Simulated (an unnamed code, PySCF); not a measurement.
Energy difference 8 R1 + R2 → P1 + 6 P2, each structure at its B3LYP-D3(BJ)/def2-TZVP stationary point, reached from a drawn start (curvature not checked).
R1: H atom, charge 0, multiplicity 2.
P1, H2S (SMILES S) (charge 0, multiplicity 1):
```json
[
 {"atom": "S", "x (Å)": "0.0000", "y (Å)": "0.0000", "z (Å)": "0.6187"},
 {"atom": "H", "x (Å)": "0.0000", "y (Å)": "0.9702", "z (Å)": "-0.3093"},
 {"atom": "H", "x (Å)": "0.0000", "y (Å)": "-0.9702", "z (Å)": "-0.3093"}
]
```
P2, HF (SMILES F) (charge 0, multiplicity 1):
```xyz
2

F      0.000     0.000     0.462
H      0.000     0.000    -0.462
```
R2: F6S (SMILES F[S](F)(F)(F)(F)F), charge 0, multiplicity 1.

| level | reaction energy (kcal/mol) | minus CCSD(T)/cc-pV(T+d)Z | cost |
|---|---|---|---|
| HF/cc-pV(D+d)Z | -486.40 | 60.43 | - |
| HF/cc-pV(T+d)Z | -469.02 | 77.80 | - |
| SVWN5/def2-TZVPP | -524.41 | 22.41 | ×0.7 |
| PBE/def2-TZVPP | -518.14 | 28.69 | ×1 |
| BLYP/def2-TZVPP | -549.43 | -2.60 | ×0.9 |
| r2SCAN/def2-TZVPP | -517.44 | 29.39 | ×2 |
| B3LYP/def2-TZVPP | -555.03 | -8.21 | ×2 |
| PBE0/def2-TZVPP | -524.76 | 22.06 | ×1 |
| BHLYP/def2-TZVPP | -551.59 | -4.76 | ×2 |
| M06-2X/def2-TZVPP | -539.33 | 7.50 | - |
| CAM-B3LYP/def2-TZVPP | -542.29 | 4.54 | ×2 |
| wB97X-V/def2-TZVPP | -529.54 | 17.28 | ×3 |
| wB97M-V/def2-TZVPP | -535.92 | 10.91 | ×3 |
| B2PLYP/def2-TZVPP | -546.87 | -0.04 | ×2 |
| MP2/cc-pV(Q+d)Z | -529.06 | 17.76 | ×2 |
| SCS-MP2/cc-pV(D+d)Z | -536.17 | 10.66 | - |
| CCSD/cc-pV(D+d)Z | -555.03 | -8.21 | - |
| CCSD/cc-pV(T+d)Z | -553.31 | -6.49 | - |
| CCSD(T)/cc-pV(D+d)Z | -548.49 | -1.67 | ×3 |
| CCSD(T)/cc-pV(T+d)Z | -546.82 | 0.00 | ×30 |

 The comparison column counts from a level with limits of its own.

P less R. No zero-point or thermal terms.

Correlated levels freeze the cores.

Run with the unnamed code with Gaussian orbitals; PySCF for M06-2X. Each number belongs to the level named beside it.

Costs are rough ratios of core time to PBE/def2-TZVPP (about 5 s over the structures, on one shared machine); a dash marks a level with no comparable run of its own.
